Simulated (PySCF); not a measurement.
# Working out the ionisation energy of Te

Te [Kr] 4d10 5s2 5p4 (3P) → Te⁺ [Kr] 4d10 5s2 5p3 (4S). All numbers are calculated (PySCF 2.14, scalar relativity by spin-free X2C-1e, in aug-cc-pwCVTZ-DK3 (10s9p7d4f1g, 109 functions)). Frozen: [Ar] 3d10. Energies in hartree (1 hartree = 27.21139 eV):

```tsv
part	Te (lower)	Te⁺ (upper)
UHF	-6790.627956	-6790.343698
CCSD correlation	-0.768391	-0.737820
(T)	-0.018680	-0.016989
```

Task: What does Hartree-Fock give?

Result: (-6790.343698) − (-6790.627956) = 0.284258 hartree = 7.735 eV.

Task: What do CCSD and CCSD(T) give?

Result: The CCSD correlation energies differ by 0.030571 hartree = 0.832 eV and the triples by 0.001691 hartree = 0.046 eV, so CCSD gives 8.567 eV and CCSD(T) 8.613 eV.

Measured between the centres of the two terms (NIST): 8.749 eV, so CCSD(T) (valence and next inner shell) is off by -0.136 eV.

What remains against the reference includes basis incompleteness, the frozen core and higher excitations.

Time and hardware: of two of the runs behind this (PySCF), the shorter needed 4.5 min of wall time and the longer 5.3 min, on one thread of Arm Neoverse V2. The hosts were shared with other jobs, which can slow a run. Work shared with other runs, such as the integrals, isn't counted.
